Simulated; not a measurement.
Final energies of NiO ([O]=[Ni]) in kcal/mol relative to the state "triplet", each level at its own relaxed geometry (unnamed code in def2-TZVP; open shells unrestricted; singlets unrestricted at PBE, unrestricted at r2SCAN, unrestricted at B3LYP (VWN5), unrestricted at PBE0). A few starts can't show that the lowest structure is among them.

A dagger marks a broken-symmetry M_S = 0 solution, which mixes the singlet with higher spin states; where it is the zero, the whole column rests on it.

The multiplicity alone is fixed; the levels may sit in different spatial states of the open shells. CCSD(T) was run as well and is left out as doubtful (T1 = 0.059).

The structure taken as zero, at PBE0/def2-TZVP:

```xyz
2

Ni     0.0424    -0.0288    -0.8050
O     -0.0424     0.0288     0.8050
```
Charge 0, spin multiplicity 3.

```
state             ends at PBE0 as   PBE  r2SCAN  B3LYP (VWN5)        PBE0
-------  ------------------------  ----  ------  ------------  ----------
quintet  bonds of the start (C∞v)  34.9    29.9          32.4  (withheld)
singlet  bonds of the start (C∞v)  7.9†    9.4†          9.4†        8.9†
triplet  bonds of the start (C∞v)   0.0     0.0           0.0         0.0
```

Task: Estimate the withheld PBE0 energies.

Result: 
- quintet, PBE0: 27.8

singlet at PBE0: With <S²> = 1.01, this M_S = 0 solution mixes singlet and triplet and is not a pure singlet.
